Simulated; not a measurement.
All-electron atom: Bh in [Rn] 5f13 6d6.5 7s1.5 (fractional occupations, a model configuration). Calculated with a radial shooting solver on a logarithmic mesh with Libxc functionals: Dirac Kohn-Sham, PBE, spin-unpolarised, spherical densities, point nucleus; open shells are shared between the two j in proportion to 2j + 1.

Unscreened Slater integrals over Kohn-Sham orbitals (hartree). Large and small components are both included.

integral            value
F0(6d5/2,6d5/2)   0.41070
F2(6d5/2,6d5/2)   0.20997
F4(6d5/2,6d5/2)   0.13745
F0(6d5/2,6d3/2)   0.42922
F2(6d5/2,6d3/2)   0.21969
G2(6d5/2,6d3/2)   0.21854
G4(6d5/2,6d3/2)   0.14360
F0(6d5/2,7s1/2)   0.35078
G2(6d5/2,7s1/2)   0.13823
F0(6d5/2,5f7/2)   0.53049
F2(6d5/2,5f7/2)   0.14389
F4(6d5/2,5f7/2)  0.069546
G1(6d5/2,5f7/2)  0.052250
G3(6d5/2,5f7/2)  0.044670
G5(6d5/2,5f7/2)  0.035328
F0(6d3/2,6d3/2)   0.45040
F2(6d3/2,6d3/2)   0.23293
F0(6d3/2,7s1/2)   0.36099
G2(6d3/2,7s1/2)   0.12571
F0(6d3/2,5f7/2)   0.57312
F2(6d3/2,5f7/2)   0.16948
G3(6d3/2,5f7/2)  0.057471
G5(6d3/2,5f7/2)  0.045058
F0(7s1/2,7s1/2)   0.31808
F0(7s1/2,5f7/2)   0.40882
G3(7s1/2,5f7/2)  0.016631
F0(5f7/2,5f7/2)    1.0904
F2(5f7/2,5f7/2)   0.55180
F4(5f7/2,5f7/2)   0.36574
F6(5f7/2,5f7/2)   0.27087

Cost: the run behind this took 0.25 s of wall time on one thread (processor not recorded).
